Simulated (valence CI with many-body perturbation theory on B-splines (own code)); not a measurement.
Energy levels of No71+

Computed by valence CI with perturbative core correlation (CI+MBPT): three valence electrons over a frozen Dirac-Fock core [Ar] 3d10, a basis of 11 s, 11 p, 9 d, 7 f, 5 g, 2 h, 1 i functions for each j, with the one-electron correlation potential Σ1, the two-electron term Σ2, the three-electron term Σ3, Breit, model QED; selected CI, second order for the rest (own B-spline code, finite nucleus).

The last digits are not significant, and no measured levels were compared; by estimate large intervals hold to a few tenths of a per cent, small ones and those within an open d or f shell to about a per cent.

Levels 46 to 71 of 71, with energies above the lowest level, (4s^2 4p1/2) J=1/2. "Leading %" is the weight of the configuration and term that name the level; weights of strongly mixed levels are sums over their largest components and can fall short. In the jj column 3d3/2^4 stands for four electrons in 3d with j = 3/2. Lifetimes count E1, E2, E3, M1 and M2 decay at the calculated energies, and are blank where another channel may lead or the interval is too uncertain; long ones can be off by a factor of two.

```tsv
No.	Configuration	Term	J	E (× 10³ cm⁻¹)	Leading %	g	Lifetime	Leading jj
46	4s 4p 4d	4F°	9/2	13193	100	1.322	867 ps	4s 4p3/2 4d5/2 (100 %)
47	4s 4p 4d	2D°	5/2	13335	45	1.350	320 fs	4s 4p3/2 4d5/2 (99 %)
48	4s 4p 4d	2F°	7/2	13398	53	1.245	377 fs	4s 4p3/2 4d5/2 (98 %)
49	4s 4p 4d	2D°	3/2	13416	45	1.128	355 fs	4s 4p3/2 4d5/2 (97 %)
50	4s 4p 4d	2F°	7/2	13499	64	1.218	84.8 fs	4s 4p3/2 4d5/2 (99 %)
51	4s 4p 4d	2P°	1/2	13555	83	0.738	454 fs	4s 4p3/2 4d5/2 (98 %)
52	4s 4p 4d	2P°	3/2	13604	73	1.305	80.5 fs	4s 4p3/2 4d5/2 (99 %)
53	4s 4p 4d	2D°	5/2	13643	61	1.113	77.7 fs	4s 4p3/2 4d5/2 (98 %)
54	4p2 4d	2F	5/2	13866	48	0.951	152 fs	4p1/2 4p3/2 4d3/2 (97 %)
55	4p2 4d	4F	3/2	13896	42	0.896	110 fs	4p1/2 4p3/2 4d3/2 (99 %)
56	4p2 4d	4D	1/2	13901	81	0.170	109 fs	4p1/2 4p3/2 4d3/2 (100 %)
57	4p2 4d	2G	7/2	13953	55	1.011	113 fs	4p1/2 4p3/2 4d3/2 (98 %)
58	4p2 4d	2D	3/2	14114	41	1.156	45.4 fs	4p1/2 4p3/2 4d3/2 (96 %)
59	4p2 4d	2D	5/2	14126	36	1.138	48.4 fs	4p1/2 4p3/2 4d3/2 (95 %)
60	4p2 4d	2P	1/2	14136	37	1.692	51.8 fs	4p1/2 4p3/2 4d3/2 (95 %)
61	4s 4d2	4F	3/2	14593	73	0.521	41.2 fs	4s 4d3/2^2 (96 %)
62	4s 4d2	4F	5/2	14678	39	1.050	36.4 fs	4s 4d3/2^2 (92 %)
63	4s 4d2	4P	1/2	14764	51	2.142	38.1 fs	4s 4d3/2^2 (94 %)
64	4p2 4d	4D	7/2	14766	49	1.303	118 fs	4p1/2 4p3/2 4d5/2 (99 %)
65	4p2 4d	2G	9/2	14805	62	1.172	185 fs	4p1/2 4p3/2 4d5/2 (94 %)
66	4p2 4d	2P	3/2	14848	50	1.325	120 fs	4p1/2 4p3/2 4d5/2 (98 %)
67	4p2 4d	2D	5/2	14865	39	1.103	123 fs	4p1/2 4p3/2 4d5/2 (95 %)
68	4p2 4d	4P	5/2	14977	43	1.284	102 fs	4p1/2 4p3/2 4d5/2 (97 %)
69	4p2 4d	2F	7/2	14981	63	1.128	132 fs	4p1/2 4p3/2 4d5/2 (93 %)
70	4p2 4d	2D	3/2	15029	59	0.927	116 fs	4p1/2 4p3/2 4d5/2 (95 %)
71	4p2 4d	2P	1/2	15032	52	1.212	143 fs	4p1/2 4p3/2 4d5/2 (95 %)
```

The calculation behind this needed 2 min of wall time on one thread of Arm Neoverse V1. The host was shared, so the time is rough.
